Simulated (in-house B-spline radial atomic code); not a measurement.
Whole-atom quantities along the 26-electron series, configuration [Ar] 3d8. Breit and QED terms are first order and not part of the total energy; the density at the nucleus is averaged over the nuclear charge. Computed with a radial B-spline atomic code at the basis-set limit: Dirac-Hartree-Fock, average of the configuration, finite nuclei.

| ion | Z | E/Z² (Eh) | Σ<r²> (bohr²) | n(0)/Z³ (bohr⁻³) | Lamb diamagnetic shielding (ppm) | repulsion over attraction | Breit energy (eV) | self-energy (eV) | vacuum polarisation (eV) | Dirac less non-relativistic energy (Eh) |
| --- | --- | --- | --- | --- | --- | --- | --- | --- | --- | --- |
| Th64+ | 90 | -2.7954 | 0.40684 | 6.264 | 10561.8 | 0.054338 | 835.16 | 829.28 | -190.12 | -2073.94 |
| Pa65+ | 91 | -2.8068 | 0.39529 | 6.6289 | 10752.9 | 0.053583 | 867.99 | 869.16 | -202.61 | -2184.95 |
| U66+ | 92 | -2.8183 | 0.38418 | 6.8568 | 10946.1 | 0.052845 | 901.74 | 910.81 | -215.46 | -2300.02 |
| Np67+ | 93 | -2.83 | 0.37348 | 7.2871 | 11145.1 | 0.052109 | 936.68 | 954.43 | -229.69 | -2421.53 |
| Pu68+ | 94 | -2.8417 | 0.36317 | 7.546 | 11346.3 | 0.05139 | 972.55 | 1000.02 | -244.25 | -2547.22 |
| Am69+ | 95 | -2.8536 | 0.35323 | 7.9299 | 11552.7 | 0.050676 | 1009.62 | 1047.73 | -260.1 | -2679.31 |

Task: With what power of Z does the column «Breit energy (eV)» change over this range?

Result: A fit of the logarithm of its size against log Z from Z = 90 to 95 has slope 3.51.

Timing: 12 timed runs behind this took 0.03 to 0.62 s of wall time each (median 0.2 s), on one thread (processor not recorded).
